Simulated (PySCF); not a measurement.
B(F)(Cl)2(NH3) (BCl₂FH₃N), SMILES FB(Cl)Cl.N (of its parts, which are bonded in the computed structure), neutral, multiplicity 1. Atoms are numbered in the order given.

```xyz
8

B      0.2192    -0.2338     0.0000
F      1.4189    -0.8828     0.0000
Cl    -0.1161     0.7095    -1.5492
Cl    -0.1161     0.7095     1.5492
N     -0.9176    -1.4248     0.0000
H     -1.8565    -1.0148     0.0000
H     -0.8195    -2.0110    -0.8365
H     -0.8195    -2.0110     0.8365
```
Charge 0, spin multiplicity 1.

Geometry optimised at TPSSh-D3(BJ)/def2-SVP.

Method: KT2/pcSseg-1 (PySCF).

GIAO shieldings, no solvent; atoms alike by connectivity are averaged. δ = σ(ref) − σ: ¹¹B against BF3 (σ = 89.8 ppm); ¹⁹F against CFCl3 (σ = 127.1 ppm); ³⁵Cl against HCl (σ = 945.4 ppm); ¹⁵N against NH3 (σ = 266.2 ppm); ¹H against TMS (σ = 31.47 ppm), references at their B3LYP-D3(BJ)/def2-TZVP geometries, non-relativistic (without spin–orbit terms, shifts of atoms bonded to Cl or Br come out too high).

```csv
nucleus,atoms,count,δ (ppm)
¹¹B,B1,1,-5.6
¹⁹F,F2,1,-158.8
³⁵Cl,"Cl3, Cl4",2,91.5
¹⁵N,N5,1,80.7
¹H,"H6, H7, H8",3,3.16
```
